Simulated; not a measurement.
Name a neutral molecule of C, I, O, Si and H with LUMO energy (ωB97M-V/def2-TZVPP) between 0.85 and 1.15 eV and LUMO energy (PBE/def2-TZVPP) between -2.00 and -1.70 eV (PBE0-D4/def2-TZVP geometry).

`[SiH3]OCI` (0.91 eV, -1.90 eV); `[SiH3][C@H]1O[C@@H]1I` (0.90 eV, -1.94 eV); `C[Si@H]1O[C@@H]1I` (0.98 eV, -1.76 eV); `IC1C[SiH2]O1` (0.96 eV, -1.86 eV); `C=C[SiH](O)I` (1.05 eV, -1.94 eV). Other molecules can fit too; these were computed, each in one conformer that needn't be the lowest.

Wall time of a run on species here: PBE0-D4/def2-TZVP vibrational analysis, 2.5 min. It ran on 4 threads of Arm Neoverse V2. Shared host; development build.
